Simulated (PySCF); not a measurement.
Species: C3H9Cl3Si2.
Bonds: C1–Si2, Si2–C3, Si2–Cl4, Si2–Si5, Si5–C6, Si5–Cl7, Si5–Cl8. Hydrogens: H9, H10, H11 on C1; H12, H13, H14 on C3; H15, H16, H17 on C6.

The same species was optimised twice, with GFN2-xTB and with PBE0-D3(BJ)/def2-SVP (PySCF), and the same property calculations (PySCF, gas phase) were run on both structures.

```tsv
coordinate	GFN2-xTB	PBE0-D3(BJ)/def2-SVP	change
Si2–Cl4 (Å)	2.043	2.095	+0.052
Si5–C6 (Å)	1.906	1.859	-0.047
Si5–Cl7 (Å)	2.044	2.087	+0.043
Si2–C3 (Å)	1.907	1.866	-0.041
C1–Si2 (Å)	1.907	1.869	-0.038
Si5–Cl8 (Å)	2.041	2.078	+0.037
Si2–Si5 (Å)	2.340	2.333	-0.007
Si2–Si5–Cl7 (°)	110.2	105.5	-4.7
Cl4–Si2–Si5 (°)	108.9	105.1	-3.8
C1–Si2–C3 (°)	109.7	113.0	+3.3
Si2–Si5–Cl8 (°)	111.2	108.4	-2.8
C6–Si5–Cl7 (°)	107.0	109.5	+2.5
C6–Si5–Cl8 (°)	106.7	108.7	+2.0
C3–Si2–Cl4 (°)	107.5	109.2	+1.7
Si2–Si5–C6 (°)	115.0	116.6	+1.6
C1–Si2–Si5–C6 (°)	91	71	-20
```

Rotational constants: A = 1040, B = 581.7, C = 533.9 MHz (GFN2-xTB) against A = 1005, B = 618.9, C = 542.7 MHz (PBE0-D3(BJ)/def2-SVP). Point groups within 0.08 Å: C1 and C1.

On the GFN2-xTB structure: HOMO (eV) -7.97 [PBE0/pcSseg-1]; LUMO (eV) -0.55 [PBE0/pcSseg-1]; dipole (D) 1.40 [PBE0/pcSseg-1]; GIAO shielding of C1/C3 (mean) (ppm) 182.4 [PBE0/pcSseg-1]; GIAO shielding of Si2 (ppm) 331.7 [PBE0/pcSseg-1]; GIAO shielding of Cl4 (ppm) 963.2 [PBE0/pcSseg-1]; GIAO shielding of Si5 (ppm) 312.6 [PBE0/pcSseg-1]; GIAO shielding of C6 (ppm) 176.0 [PBE0/pcSseg-1]; GIAO shielding of Cl7/Cl8 (mean) (ppm) 879.9 [PBE0/pcSseg-1].

**Question.** What do these properties become on the PBE0-D3(BJ)/def2-SVP structure?

**Answer.** 
```json
{"property": "HOMO (eV)", "level": "PBE0/pcSseg-1", "on GFN2-xTB": "-7.97", "on PBE0-D3(BJ)/def2-SVP": "-7.87", "change": "+0.10"}
{"property": "LUMO (eV)", "level": "PBE0/pcSseg-1", "on GFN2-xTB": "-0.55", "on PBE0-D3(BJ)/def2-SVP": "-0.36", "change": "+0.19"}
{"property": "dipole (D)", "level": "PBE0/pcSseg-1", "on GFN2-xTB": "1.40", "on PBE0-D3(BJ)/def2-SVP": "1.99", "change": "+0.59"}
{"property": "energy, GFN2-xTB geometry as zero (kcal/mol)", "level": "PBE0/pcSseg-1", "on GFN2-xTB": "0.0", "on PBE0-D3(BJ)/def2-SVP": "-3.4", "change": "-3.4"}
{"property": "GIAO shielding of C1/C3 (mean) (ppm)", "level": "PBE0/pcSseg-1", "on GFN2-xTB": "182.4", "on PBE0-D3(BJ)/def2-SVP": "183.2", "change": "+0.8"}
{"property": "GIAO shielding of Si2 (ppm)", "level": "PBE0/pcSseg-1", "on GFN2-xTB": "331.7", "on PBE0-D3(BJ)/def2-SVP": "325.7", "change": "-6.0"}
{"property": "GIAO shielding of Cl4 (ppm)", "level": "PBE0/pcSseg-1", "on GFN2-xTB": "963.2", "on PBE0-D3(BJ)/def2-SVP": "958.8", "change": "-4.4"}
{"property": "GIAO shielding of Si5 (ppm)", "level": "PBE0/pcSseg-1", "on GFN2-xTB": "312.6", "on PBE0-D3(BJ)/def2-SVP": "303.1", "change": "-9.5"}
{"property": "GIAO shielding of C6 (ppm)", "level": "PBE0/pcSseg-1", "on GFN2-xTB": "176.0", "on PBE0-D3(BJ)/def2-SVP": "177.9", "change": "+1.9"}
{"property": "GIAO shielding of Cl7/Cl8 (mean) (ppm)", "level": "PBE0/pcSseg-1", "on GFN2-xTB": "879.9", "on PBE0-D3(BJ)/def2-SVP": "880.4", "change": "+0.5"}
```

The heavy atoms differ by 0.269 Å rms after alignment. Among bonds between heavy atoms Si2–Cl4 changes most (+0.052 Å). Changes are differences of the printed values. Neither structure is proved a minimum here.

Conformer computed: `[CH3:1][Si:2]([CH3:3])([Cl:4])[Si:5]([CH3:6])([Cl:7])[Cl:8]`: C1–Si2–Si5–C6 71°.

Wall time of the runs with 17 atoms in the input: PBE0/pcSseg-1 NMR shielding (2 runs), 43 to 58 s each; PBE0-D3(BJ)/def2-SVP geometry optimisation, 9.5 min. They ran on one thread (processor not recorded). This isn't a like-for-like benchmark.
